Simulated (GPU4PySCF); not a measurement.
Cr(Bz)2 (C12H12Cr), SMILES [Cr].c1ccccc1.c1ccccc1 (of its parts, which are bonded in the computed structure), neutral, multiplicity 1.

Geometry: PBE-D3(BJ)/def2-TZVP. The spin state was assumed, not searched. The isomer is the one that the SMILES or the coordinates give; other isomers of the formula were not compared.

These are PBE-D3(BJ)/def2-TZVP run with GPU4PySCF values and carry that method's errors.

Frequencies are harmonic and unscaled.

Modes within 1.5 cm⁻¹ of each other (mostly degenerate sets) share a row, with their intensities summed.

```
mode   ν (cm⁻¹)  IR (km/mol)  moving atoms (share of kinetic energy)
-----  --------  -----------  --------------------------------------
1            52          0.0                          C 79 %, H 21 %
2–3         148          0.3                 C 67 %, H 18 %, Cr 15 %
4           269          0.0                          C 86 %, H 14 %
5–6         340          0.0                          C 83 %, H 17 %
7–8         380          0.0                          C 86 %, H 14 %
9–10        443          0.0                          C 80 %, H 20 %
11          468        164.7                 Cr 68 %, H 17 %, C 16 %
12–13       494        102.3                         Cr 59 %, C 37 %
14–15       606          0.0                           C 91 %, H 9 %
16          614          0.0                          C 90 %, H 10 %
17          615          0.0                          C 88 %, H 12 %
18–19       618          0.0                           C 91 %, H 9 %
20          782          0.0                          H 85 %, C 15 %
21          789         36.8                          H 77 %, C 17 %
22–25       822          0.0                          H 80 %, C 20 %
26–27       850         14.5                          H 81 %, C 18 %
28          882          0.0                          H 83 %, C 17 %
29–30       887          0.0                          H 80 %, C 20 %
31          892          0.0                          H 81 %, C 19 %
32–33       973         14.6                          C 90 %, H 10 %
34          980          0.0                          C 85 %, H 15 %
35          989          0.0                          C 85 %, H 15 %
36–37       994          0.0                          H 52 %, C 48 %
38–39       997          7.8                          H 51 %, C 48 %
40–41      1111          0.0                          H 83 %, C 17 %
42         1119          0.0                                  H 99 %
43–45      1123          0.0                                 H 100 %
46–47      1304          0.0                          H 79 %, C 21 %
48         1403          0.0                                  C 99 %
49         1405          0.0                                 C 100 %
50–51      1416          7.1                          C 52 %, H 48 %
52–53      1418          0.0                          C 52 %, H 48 %
54–55      1460          0.0                          C 84 %, H 16 %
56–57      1504          0.0                          C 87 %, H 13 %
58–59      3082          0.0                                  H 92 %
60–63      3089          0.0                                  H 92 %
64–67      3097        288.9                           H 92 %, C 8 %
68         3099         49.4                           H 91 %, C 9 %
69         3105          0.0                           H 91 %, C 9 %
```
